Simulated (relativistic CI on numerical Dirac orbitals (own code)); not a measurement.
What each ingredient does to the levels of Po V

Base calculation: Dirac-Coulomb-Breit CI, separate exchange-only KLI orbitals for each configuration, QED by a radiative potential, valence Slater integrals scaled by 0.85, P86 correlation energy added to each configuration.

CI space (outside the closed core [Xe] 4f14): 5d10 6s2, 5d10 6s 6p, 5d10 6s 6d, 5d10 6s 6f, 5d10 6s 7s, 5d10 6s 5f, 5d10 6p 6d, 5d9 6s2 5f, 5d10 6s 7p, 5d9 6s2 6p, 5d10 6s 7d, 5d10 6s 8s, 5d9 6s2 5g, 5d10 6s 8p, 5d10 6s 5g, 5d10 5g 6p, 5d10 6p 7s, 5d10 6s 8d, 5d10 6s 9s, 5d10 6s 7f, 5d10 5f 6d, 5d9 6s2 7s, 5d10 6d 6f, 5d10 6p2, 5d9 5f 6p2, 5d10 6d2, 5d9 5f 6d2, 5d10 5f2, 5d9 5f3, 5d10 5f 6p, 5d9 5f2 6p, 5d10 6f2, 5d9 5f 6f2, 5d10 5g2, 5d9 5f 5g2. Double excitations out of closed p, d and f shells are left out; levels of such configurations are missing from the list, as are those of other unlisted configurations, and high levels can miss mixing partners. These lack a partner that the ground configuration has and come out too high: 5d9 6s2 6p, 5d9 6s2 5g, 5d9 6s2 7s.

Variants: (1) Slater integrals left unscaled; (2) no correlation estimate; (3) configuration mixing switched off; (4) Breit term removed. Shifts of the energy above 5d10 6s2 1S_0, in cm⁻¹, for the lowest level and the first level of each name with at least 55 % of one term (blank where a level changes its place among those of its configuration and J or its character, or is not in the variant):

```
           Level      Base     Δ(1)     Δ(2)     Δ(3)    Δ(4)
   5d10 6s2 1S_0       0.0      0.0      0.0      0.0     0.0
5d10 6s 6p 3P°_0   73696.5  -1620.2  -1776.6   -750.9  -313.0
5d10 6s 6p 3P°_1   79504.9  -1180.4  -1788.7   +347.1  -267.1
5d10 6s 6p 3P°_2  105736.0  -1292.6  -1785.1   -181.6   +87.3
5d10 6s 6p 1P°_1  125240.0  +1489.0  -1856.5  +7209.1  +109.0
   5d10 6p2 3P_0  189159.8  +1325.1  -3100.3  -4232.1  -584.3
   5d10 6p2 1D_2  210912.8   -739.0  -3333.2  +3963.6  -113.0
   5d10 6p2 3P_1  212546.7   +290.5  -3120.6  -3366.4  -199.4
 5d10 6s 6d 3D_1  232091.3   +824.9  -4136.3  -3341.6  +235.6
 5d10 6s 6d 3D_2  232559.7   +659.0  -4037.0  -2730.7  +229.3
 5d10 6s 6d 3D_3  235545.5   +835.2  -4136.5  -3209.4  +301.2
 5d10 6s 7s 3S_1  241725.2  +1088.7  -4289.4  -4009.5  +204.8
 5d10 6s 7s 1S_0  247261.0  +2076.9  -4242.3  -3031.6  +169.6
5d10 6s 5f 3F°_4  256398.7  -1037.3  -2796.2  +1978.4  +453.8
5d10 6s 5f 3F°_2  256925.6  -2558.8  -3114.6  +1724.2  +142.4
   5d10 6p2 1S_0  261928.8  +3717.2  -3167.2  -3776.4  +224.8
5d10 6s 5f 1F°_3  262551.6           -2827.3           +446.8
5d10 6s 7p 3P°_0  274152.3   +949.1  -4710.9  -3251.3  +131.4
5d10 6s 7p 3P°_1  274811.1   +968.6  -4703.1  -2989.2  +121.3
5d9 6s2 6p 3F°_2  283672.5   +650.2           -4025.6  -171.6
5d10 6s 7p 3P°_2  284698.3   +997.4  -5465.0  -3894.1  +123.6
5d10 6s 7p 1P°_1  285386.3   +920.6  -4694.1  -1536.2  +165.7
```

At this charge configurations can still be misplaced by up to about 7 % of their energy. Levels and lines within the n = 5 or 6 shells can be off by up to 10 % or somewhat more, and those that change n by about 2 %, since core polarisation is missing. Levels that differ in their count of f electrons can be misplaced by several ten thousand cm⁻¹, since the correlation energy of f electrons is missing or only estimated; rates across such gaps can be off by orders of magnitude.

Ionisation energy from the two ground configurations alone: base 57.74 eV; no correlation estimate 56.61 eV; Breit term removed 57.78 eV. The NIST ASD value (theoretical) is 57 eV.

LS names give the leading component of a level, which can be under half, so a name can repeat, a term be missing and a line seem to break the LS rules.

Timing: 5 timed runs behind this took 10 to 11 s of wall time each (median 11 s), on one thread of Arm Neoverse V1. The hosts were shared with other jobs, which can slow a run.
